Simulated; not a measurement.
Reactions of `C[SiH]1CCO1`.

Isolated molecules relaxed with PBE0-D4/def2-TZVP; ΔE leaves out vibrations. CCSD(T)/CBS adds triple-zeta CCSD(T) − MP2 to the extrapolated MP2 energy (def2 sets, frozen cores). DFT in def2-TZVPP. def2 core potentials past Kr. For Y outer-core shells are correlated without core-valence functions, which leaves a few kJ/mol of doubt a bond. Each species was taken in one conformer, which may not be the lowest.

```
                                                                 reaction  ωB97X-V (kcal/mol)
  `C[SiH]1CCO1` + `[AlH2][SiH2]Cl` → `C1C[SiH2]O1` + `[CH3][AlH][SiH2]Cl`                 1.4
                 `C[SiH]1CCO1` + `NB(Cl)Cl` → `CNB(Cl)Cl` + `C1C[SiH2]O1`                19.1
         `C[SiH]1CCO1` + `C=C1N[SiH2]1` → `C=C1[SiH2]N1C` + `C1C[SiH2]O1`                15.6
                                           `C[SiH]1CCO1` → `CC1OC[SiH2]1`                48.4
`C[SiH]1CCO1` + `[F][Y]([Cl])[Cl]` → `Cl[SiH]1CCO1` + `[CH3][Y]([F])[Cl]`                35.0
                `C[SiH]1CCO1` + `C=C=C(C)S` → `S[SiH]1CCO1` + `C=C=C(C)C`               -17.8
```

Give the CCSD(T)/CBS values in the same order. (Best estimate.)

Computed: 1.0, 19.6, 16.4, 49.7, 34.4, -18.0 kcal/mol.

Largest T1 diagnostic: 0.014, for `C=C1N[SiH2]1`.

Wall times of runs on species here (4 to 13 atoms): PBE0-D4/def2-TZVPP single point (15 runs), 1.4 to 9.6 s each; PBE0-D4/def2-TZVP vibrational analysis (10 runs), 16 s to 5.8 min each. They ran on 2 to 4 threads of various AMD EPYC, Arm Neoverse and Intel Xeon processors (where recorded). Some hosts were shared, and the program was a development build.
